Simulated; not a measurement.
`N=C([SiH3])Cl` + `N=C(O)F` → `N=C(F)O[SiH3]` + `N=CCl`  (ligand exchange at the Si–C bond)

Isolated molecules relaxed with PBE0-D4/def2-TZVP; ΔE leaves out vibrations. CCSD(T)/CBS is the MP2 limit (def2-TZVPP, def2-QZVPP) plus CCSD(T) − MP2 in def2-TZVPP, frozen cores. This one scheme is used for every species. DFT in def2-TZVPP. HSE06 is defined as in plane-wave codes. One conformer a species, not always the lowest.

| level | ΔE (kJ/mol) | difference from CCSD(T)/CBS |
| --- | --- | --- |
| PBE-D4 | -42.3 | 15.8 |
| r2SCAN-D4 | -51.7 | 6.4 |
| B97M-V | -57.5 | 0.6 |
| HSE06-D4 | -49.3 | 8.8 |
| BHLYP-D4 | -64.6 | -6.5 |
| ωB97X-V | -58.7 | -0.6 |
| r2SCAN0 | -56.6 | 1.5 |
| CCSD(T)/def2-SVP | -44.4 | 13.7 |
| SCS-MP2/def2-QZVPP | -62.7 | -4.6 |
| MP2/CBS(def2) | -58.9 | -0.8 |
| CCSD(T)/CBS | -58.1 | 0 |

Largest T1 diagnostic among the species: 0.013.

Leaving LDA and LC-ωPBE aside and taking each functional with its dispersion term where it has one, the values, not all of them listed here, spread over 22.9 kJ/mol, from BHLYP-D4 to revPBE-D4. In def2-TZVPP, CCSD(T) changes the Hartree–Fock value by +17.0 kJ/mol (the triples alone add +3.7 kJ/mol) and MP2 changes it by +16.2 kJ/mol. From r2SCAN to r2SCAN0 (25 % exact exchange), in def2-TZVPP and without D4, ΔE moves by −4.9 kJ/mol.

CCSD(T)/CBS has its own doubt, a few kJ/mol and more with outer-core shells, so smaller differences from it don't rank the levels.

Wall times of runs on species here (5 to 9 atoms): CCSD(T)/def2-SVP single point (4 runs), 0.6 to 12 s each; PBE0-D4/def2-TZVPP single point (4 runs), 1.2 to 8.6 s each; wB97X-V/def2-TZVPP single point (4 runs), 3.5 to 20 s each; PBE0-D4/def2-TZVP vibrational analysis (4 runs), 28 s to 4.1 min each. They ran on 2 threads of various Arm Neoverse and Intel Xeon processors. The hosts were shared, and the program was a development build.
